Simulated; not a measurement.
The same substitution along the group B, Al, Ga, In.

Computed with an electronic-structure code on PBE0-D4/def2-TZVP structures; ΔE is electronic, products minus reactants. CCSD(T)/CBS is the MP2 limit (def2-TZVPP, def2-QZVPP) plus CCSD(T) − MP2 in def2-TZVPP, frozen cores. This one scheme is used for every species. DFT in def2-TZVPP. def2 core potentials past Kr. For Ga, In outer-core shells are correlated without core-valence functions, which leaves a few kJ/mol of doubt a bond. Scalar relativity is left out up to krypton. Each species was taken in one conformer, which may not be the lowest.

```json
{"reaction": "`CNB(Cl)Cl` + `C[Si]S` → `C[Si]SC` + `NB(Cl)Cl`", "B2PLYP (kJ/mol)": "-22", "MP2/CBS(def2) (kJ/mol)": "-26"}
{"reaction": "`C[NH][Al]([Cl])[Cl]` + `C[Si]S` → `C[Si]SC` + `[NH2][Al]([Cl])[Cl]`", "B2PLYP (kJ/mol)": "-33", "MP2/CBS(def2) (kJ/mol)": "-40"}
{"reaction": "`C[NH][Ga]([Cl])[Cl]` + `C[Si]S` → `C[Si]SC` + `[NH2][Ga]([Cl])[Cl]`", "B2PLYP (kJ/mol)": "-30", "MP2/CBS(def2) (kJ/mol)": "-36"}
{"reaction": "`C[NH][In]([Cl])[Cl]` + `C[Si]S` → `C[Si]SC` + `[NH2][In]([Cl])[Cl]`", "B2PLYP (kJ/mol)": "-34", "MP2/CBS(def2) (kJ/mol)": "-39"}
```

Question: Give the CCSD(T)/CBS values in the same order. (An estimate is asked.)

Answer: Computed: -22, -35, -31, -35 kJ/mol.

Largest T1 diagnostic: 0.014, for `C[Si]S`.

Wall-clock times of runs on species here (6 to 10 atoms): PBE0-D4/def2-TZVPP single point (10 runs), 2.4 to 4.7 s each; PBE0-D4/def2-TZVP vibrational analysis (9 runs), 55 s to 2.7 min each. They ran on 2 to 4 threads of various AMD EPYC and Arm Neoverse processors (where recorded). Some hosts were shared, so the times are rough. The program was a development build.
